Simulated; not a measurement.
`CC1N[SiH2]1` → `[CH2]` (triplet) + `C1N[SiH2]1` at 700 K and 1 bar (formal loss of a carbene).

Isolated molecules relaxed with PBE0-D4/def2-TZVP; ΔE leaves out vibrations. CBS: MP2 limit from def2 TZ/QZ plus the TZ coupled-cluster correction, frozen cores. This one scheme is used for every species. Triplets are unrestricted, without spin–orbit coupling.

```json
{"species": "`CC1N[SiH2]1`", "CCSD(T)/CBS energy (Eh)": "-424.06056", "H − E (kJ/mol)": "297.8", "S (J/(mol·K))": "408.1"}
{"species": "`[CH2]` (triplet)", "CCSD(T)/CBS energy (Eh)": "-39.09499", "H − E (kJ/mol)": "70.4", "S (J/(mol·K))": "226.8"}
{"species": "`C1N[SiH2]1`", "CCSD(T)/CBS energy (Eh)": "-384.79623", "H − E (kJ/mol)": "206.6", "S (J/(mol·K))": "348.7"}
```

H − E and S are ideal-gas, rigid-rotor, harmonic terms from PBE0-D4/def2-TZVP, for one conformer and one mirror image of each species, with the whole ground term of open shells counted as degenerate. 1 Eh = 2625.50 kJ/mol, R = 8.31446 J/(mol·K).

Problem. By hand: ΔE, ΔH, ΔS and ΔG.

Solution. ΔE = (-39.09499) + (-384.79623) − (-424.06056) = 0.16934 Eh = 444.6 kJ/mol. Δ(H − E) = 70.4 + 206.6 − 297.8 = -20.8, so ΔH = 423.8 kJ/mol. ΔS = 226.8 + 348.7 − 408.1 = 167.4 J/(mol·K). ΔG = 423.8 − 700 × (167.4)/1000 = 306.6 kJ/mol.

Problem. By hand: the equilibrium constant, and the temperature at which ΔG would vanish if ΔH and ΔS stayed fixed.

Solution. log₁₀ K = −ΔG/(RT ln 10) = -22.9. ΔG = 0 at ΔH/ΔS = 2532 K, far beyond where these terms or the molecules hold.

The number of gas molecules changes by +1, which sets the sign of ΔS. A doubt of 5 kJ/mol in ΔE shifts log₁₀ K by 0.4 here. Other conformers and mirror images would add mixing entropy, several J/(mol·K) or more a flexible species. A triplet takes part, so the spin changes. These are equilibria of isolated gas molecules and say nothing of rates. Largest T1 diagnostic: 0.012 (customary marks: 0.02 for closed shells, 0.045 for open ones).

Wall times of runs on species here (3 to 11 atoms): PBE0-D4/def2-TZVP relaxation (3 runs), 2.4 to 34 s each; PBE0-D4/def2-TZVP vibrational analysis (3 runs), 1.9 s to 3.3 min each. They ran on 2 threads of AMD EPYC 7R13 or Arm Neoverse V1. The hosts were shared, so the times are rough. The program was a development build.
